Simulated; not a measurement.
Question: Coulomb parameter of the 4f shell of the dysprosium ion Dy3+ in the model configuration [Xe] 4f7.5 6s1.5, as a second difference U = [E(n + 0.5) + E(n - 0.5) - 2 E(n)] / (0.5)^2 with all orbitals relaxed. "Bare": the charge of the atom changes with n. "Screened": the 6s shell takes up the change at fixed total charge, which measures U(4f,4f) + U(6s,6s) - 2 U(4f,6s). Method: scalar-relativistic Kohn-Sham, PBE, spin-unpolarised, spherical densities, finite nucleus; Fermi nuclear charge, rms radius 5.2218 fm; computed with a radial shooting solver on a logarithmic mesh with Libxc functionals. Estimate both.

Answer: U(bare) = 21.231 eV, U(screened by 6s) = 9.375 eV, against the Slater integral F0(4f,4f) = 33.630 eV with frozen orbitals.

Cost: 5 timed runs behind this took 0.13 to 0.14 s of wall time each (median 0.13 s), on one thread of Arm Neoverse V2. The hosts were shared, so the times are rough.
